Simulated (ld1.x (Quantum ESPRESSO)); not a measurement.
Scattering properties, PAW potential for Ir (Z = 77)

ld1.x (Quantum ESPRESSO) 7.5 input, shortened:

```
&input
   title='Ir', zed=77., rel=1, dft='PBE', iswitch=3,
   config='[Xe] 4f14 5d7 6s2 6p0'
 /
 &inputp
   pseudotype=3, lpaw=.true., tm=.true., lloc=-1, rcloc=0.95,
   nlcc=.true., new_core_ps=.true., rcore=0.95,
   which_augfun='BESSEL', rmatch_augfun=0.90
 /
8
5S  1  0   2.00   0.00  1.25  1.45  0.0
6S  2  0   2.00   0.00  1.25  1.45  0.0
5P  2  1   6.00   0.00  1.95  2.45  0.0
6P  3  1   0.00   0.00  1.95  2.45  0.0
5D  3  2   7.00   0.00  1.55  1.85  0.0
5D  3  2   0.00   4.80  1.55  1.85  0.0
4F  4  3  14.00   0.00  0.95  1.00  0.0
4F  4  3   0.00  -3.95  0.95  1.00  0.0
 &test
   configts(1)='4f14 5s2 5p6 5d7 6s2 6p0'
 /
```

The phase is arctan(r·u′/u) with u = r·R(r), unwrapped; energies in Ry, scanned from -9 to 5 Ry. A pole is an energy at which the radial function vanishes at the test radius. The pseudo phase is shifted by a multiple of π to meet the all-electron one at the reference energy, and phase errors are pseudo minus all-electron; the curves can meet again beyond the range given. Levels narrower than the energy grid can be missing from the lists of poles.

Problem. For each channel, where are the poles, and over which energies does the pseudopotential scatter like the atom?

Solution.

| channel | radius (bohr) | reference energy (Ry) | poles, all-electron | poles, pseudo | unbroken range about the reference energy with phases within 0.05 rad | phase error 1 Ry above the reference energy (rad) |
| --- | --- | --- | --- | --- | --- | --- |
| s | 2.65 | -0.47 | -7.18, 1.58 | -7.18, 1.57 | below 4.9 | -0.000 |
| p | 2.65 | -0.09 | -3.98, 3.25 | -3.98, 1.39, 3.90 | below 0.6 | -0.096 |
| d | 2.65 | -0.53 | -0.14 | -0.14 | the whole range | -0.001 |
| f | 2.65 | -4.57 | 3.59 | 3.59 | the whole range | +0.000 |

The ghost test of this file was not conclusive. Its overlap operator is not positive definite in a basis up to 400 Ry (lowest eigenvalue s -0.04, d -0.18), so the file is unfit for use: the generalised eigenproblem breaks down once the basis is large enough, and its test numbers describe a broken file.

Phases in the p channel:

```tsv
E (Ry)	all-electron	pseudo
-9.00	1.439	1.439
-8.76	1.437	1.437
-8.52	1.435	1.435
-8.28	1.433	1.433
-8.04	1.431	1.430
-7.80	1.428	1.428
-7.56	1.426	1.425
-7.32	1.423	1.422
-7.08	1.420	1.419
-6.84	1.417	1.416
-6.60	1.413	1.413
-6.36	1.410	1.409
-6.12	1.406	1.405
-5.88	1.401	1.401
-5.64	1.396	1.395
-5.40	1.391	1.390
-5.16	1.384	1.383
-4.92	1.375	1.375
-4.68	1.364	1.363
-4.44	1.343	1.341
-4.20	1.269	1.267
-3.96	-1.612	-1.612
-3.72	-1.732	-1.732
-3.48	-1.758	-1.760
-3.24	-1.775	-1.776
-3.00	-1.789	-1.791
-2.76	-1.803	-1.804
-2.52	-1.817	-1.819
-2.28	-1.833	-1.835
-2.04	-1.852	-1.854
-1.80	-1.873	-1.875
-1.56	-1.899	-1.901
-1.32	-1.931	-1.933
-1.08	-1.971	-1.974
-0.84	-2.025	-2.027
-0.60	-2.099	-2.100
-0.36	-2.207	-2.208
-0.12	-2.376	-2.376
0.12	-2.655	-2.657
0.36	-3.093	-3.111
0.60	-3.600	-3.653
0.84	-3.982	-4.067
1.08	-4.215	-4.343
1.32	-4.359	-4.599
1.56	-4.454	-5.774
1.80	-4.521	-7.391
2.04	-4.571	-7.576
2.28	-4.610	-7.657
2.52	-4.641	-7.709
2.76	-4.668	-7.747
3.00	-4.691	-7.777
3.24	-4.711	-7.801
3.48	-4.730	-7.822
3.72	-4.747	-7.841
3.96	-4.764	-7.858
4.20	-4.781	-7.874
4.44	-4.798	-7.889
4.68	-4.816	-7.903
4.92	-4.834	-7.918
```

Run time: the run behind this needed 3 s (wall time) on one thread (processor not recorded).
